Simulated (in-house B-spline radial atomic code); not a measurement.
## Pa⁶⁺: [Xe] 4f14 5d10 6s2 6p5

All numbers are computed (Dirac-Hartree-Fock, average of configuration; Fermi nucleus of rms radius 5.69952 fm) with a radial B-spline atomic code at the basis-set limit, not measured.

Effective charges: Z_r = [3n² - l(l+1)]/(2<r>) from the radius, Z_e = n√(-2ε) from the energy, and Slater's rules. Values are occupation-weighted means over j. An effective charge above Z reflects the relativistic contraction of the inner shells.

| shell | electrons | ε (eV) | <r> (bohr) | Z_r | Z_e | Slater |
| --- | --- | --- | --- | --- | --- | --- |
| 1s | 2 | -113480 | 0.01388 | 108.08 | 91.33 | 90.70 |
| 2s | 2 | -21351 | 0.05748 | 104.39 | 79.23 | 86.85 |
| 2p | 6 | -18136 | 0.05337 | 93.68 | 73.02 | 86.85 |
| 3s | 2 | -5506.1 | 0.1495 | 90.33 | 60.35 | 79.75 |
| 3p | 6 | -4583.9 | 0.1527 | 81.88 | 55.07 | 79.75 |
| 3d | 10 | -3630.7 | 0.1404 | 74.81 | 49.01 | 69.85 |
| 4s | 2 | -1490.8 | 0.3255 | 73.74 | 41.87 | 63.25 |
| 4p | 6 | -1180.3 | 0.3474 | 66.20 | 37.26 | 63.25 |
| 4d | 10 | -820.68 | 0.3631 | 57.84 | 31.07 | 51.85 |
| 4f | 14 | -454.07 | 0.3619 | 49.74 | 23.11 | 40.45 |
| 5s | 2 | -397.15 | 0.6852 | 54.73 | 27.01 | 33.35 |
| 5p | 6 | -297.32 | 0.7636 | 47.80 | 23.37 | 33.35 |
| 5d | 10 | -175.48 | 0.8967 | 38.48 | 17.96 | 19.85 |
| 6s | 2 | -118.7 | 1.456 | 37.10 | 17.72 | 13.60 |
| 6p | 5 | -89.422 | 1.677 | 31.61 | 15.38 | 13.60 |

The least bound orbital is 6p3/2 at -85.77 eV, and it is also the most diffuse (<r> = 1.728 bohr).

Spin-orbit splittings of the orbital energies (j = l + 1/2 above j = l - 1/2 when positive): 2p 3630 eV, 3p 842.6 eV, 3d 170.6 eV, 4p 221.3 eV, 4d 41.12 eV, 4f 10.46 eV, 5p 51.65 eV, 5d 7.896 eV, 6p 10.97 eV.

For the 1s electron the small component carries 12.4 % of the norm, the zero-frequency Breit interaction raises the level by 491.8 eV, self-energy by 334.9 eV, and vacuum polarisation lowers it by 82.2 eV.

The density falls to 0.001 bohr⁻³ at 3.227 bohr; Σ<r²> = 39.643 bohr² gives, by the non-relativistic formula and without the paramagnetism of open shells, a Langevin diamagnetic susceptibility of -31.4×10⁻⁶ cm³/mol.

Cost: a run of the calculation behind this took 1.3 s of wall time on one thread (processor not recorded).
